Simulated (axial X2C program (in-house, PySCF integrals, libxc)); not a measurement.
## Low determinants of Sg⁺

Computed with an in-house all-electron X2C program for linear molecules (integrals from PySCF), basis dyall-cv3z (cores contracted in-house), spin-free (one-electron X2C) and two-component (2c, atomic mean-field Coulomb and Gaunt terms). Energies in eV from the lowest row of each column (rows without correlated energies are left out; n/a marks j-coupled starts, which PBE0 does not hold); electrons by l are Mulliken totals of the Hartree–Fock solution, and PBE0 can relax to another configuration under the same block occupation. Coupled cluster uses truncated natural virtuals with an MP2 remainder. Frozen shells in the correlated columns: 5 s, 4 p, 3 d, 2 f.

Spin-free determinants:

| electrons by l | M_S, M_L | HF | MP2 | CCSD(T) | PBE0 |
| --- | --- | --- | --- | --- | --- |
| s14 p30 d33 f28 | 3/2, 3 | 0.50 | 0.00 | 0.00 | 0.11 |
| s14 p30 d33 f28 | 3/2, 2 | 0.49 | 0.05 | 0.01 | 0.00 |
| s14 p30 d33 f28 | 3/2, 0 | 0.57 | 0.16 | 0.07 | 0.00 |
| s14 p30 d33 f28 | 3/2, 1 | 0.98 | 0.36 | 0.19 | 0.23 |
| s13.6 p30 d33.4 f28 | 3/2, 1 | 0.61 | 0.47 | 0.28 | 0.09 |
| s13.9 p30 d33.1 f28 | 3/2, 0 | 1.10 | 0.53 | 0.33 | 0.35 |
| s13 p30 d34 f28 | 5/2, 2 | 0.04 | 0.54 | 0.71 | 0.34 |
| s13 p30 d34 f28 | 5/2, 0 | 0.00 | 0.56 | 0.72 | 0.24 |

Two-component determinants:

```tsv
electrons by l	2M_J	HF	MP2	CCSD(T)	PBE0
s14 p30 d33 f28	3	0.00	0.00	0.00	0.00
s14 p30 d33 f28	1	0.14	0.15	0.06	0.09
s13 p30 d34 f28	3	0.20	1.36	1.57	0.83
s13 p30 d34 f28	5	0.39	1.64	1.88	1.24
```

Tabulated ground level (NIST Atomic Spectra Database, from theory): J = 3/2; in such heavy atoms levels mix terms and configurations.

Single determinants need not be terms or J levels, so several rows can belong to one term; PBE0 has no current term and treats spin collinearly, and Hartree–Fock breaks spherical symmetry, which spreads rows that should be degenerate. The search is wide but not exhaustive and can miss a configuration; gaps between s and d configurations can be off by some tenths of an eV with this basis and core.

The run took 7.5 min on 1 thread of Arm Neoverse V2, with other jobs on the host.
